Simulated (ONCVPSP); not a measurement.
# Pseudopotentials across the periodic table

Generated with ld1.x 7.5 (TM, RRKJ, ultrasoft, PAW), atompaw 4.2 or ONCVPSP 4.0.1. The cutoff is in Ry: for ld1.x and atompaw files where the sum of valence levels is converged to 10 mRy in a Bessel basis, for ONCV files where the hardest occupied wave has 1 mHa per electron of residual kinetic energy. The error is the largest all-electron minus pseudo excitation energy over each file’s own test configurations (ionisations up to +4, promotions, holes and added fractions of an electron), all of which were solved. The labels leave out finer settings (local radius, basis sizes, second energies), which also bear on the numbers. Spin-polarised tests are not counted. The rows are a selection from randomly drawn settings: files with unsolved tests, undetermined cutoffs or missed reference levels are left out.

A true bound ghost makes a file unfit for plane-wave use even where its test errors are small: the radial tests pick states by their node count and pass the ghost by.

```csv
element,potential,cutoff (Ry),largest error (meV),bound ghosts
N,"ONCV, PBE, scalar-relativistic, rc 1.15/1.75/1.65 (spd), local smoothed, core correction yes, reference 2s2 2p3, qcut 5.9/6.6/5.5, projectors 2/1/1",76,+1554,none
Zr,"ONCV, revPBE, fully relativistic, rc 2.30/2.05/2.60 (spd), local smoothed, core correction yes, reference 4s2 4p6 4d2 5s2, qcut 5.9/6.5/4.8, projectors 2/1/2",21,-329,none
Zr,"ONCV, PBE, scalar-relativistic, rc 2.30/2.15/1.75 (spd), local d, core correction no, reference 4s2 4p6 4d2 5s2, qcut 6.8/5.9/5.2, projectors 2/2/0",30,-6.6,none
Pd,"ONCV, PBE, fully relativistic, rc 1.35/1.50/2.10 (spd), local smoothed, core correction yes, reference 4s2 4p6 4d8, qcut 7.5/7.7/8.3, projectors 1/1/2",52,+11,none
Re,"ONCV, PBEsol, scalar-relativistic, rc 1.70/1.80/1.50 (spd), local smoothed, core correction yes, reference 5s2 5p6 5d5 6s0.5, qcut 5.7/9.1/7.5, projectors 3/2/2",43,-3.5,none
Pt,"ONCV, PBE, fully relativistic, rc 2.05/1.60/2.15 (spd), local smoothed, core correction yes, reference 5p6 5d9 6s0.5, qcut 2.6/6.9/8.4, projectors 2/2/2",42,-3.3,s
U,"ONCV, PBE, scalar-relativistic, rc 2.40/2.50/1.55/1.75 (spdf), local smoothed, core correction yes, reference 5d10 5f2.5 6s2 6p6 6d1.5 7s2, qcut 5.6/5.1/11.7/9.8, projectors 2/2/2/2",86,-55,s
```

(1) Fill in the row for Xe: ONCV, PBEsol, scalar-relativistic, rc 1.10/1.20/1.25 (spd), local smoothed, core correction yes, reference 4s2 4p6 4d10 5s2 5p6, qcut 11.4/10.4/13.8, projectors 3/2/2.

Results:

(1) cutoff 118 Ry, largest error -17 meV, bound ghosts: none.

Run times: 8 timed runs behind this took 1.7 to 6.6 s of wall time each (median 5.2 s), on one thread (processor not recorded). Launch command of the longest: `oncvpspr.x < Pd.dat > Pd.out`.
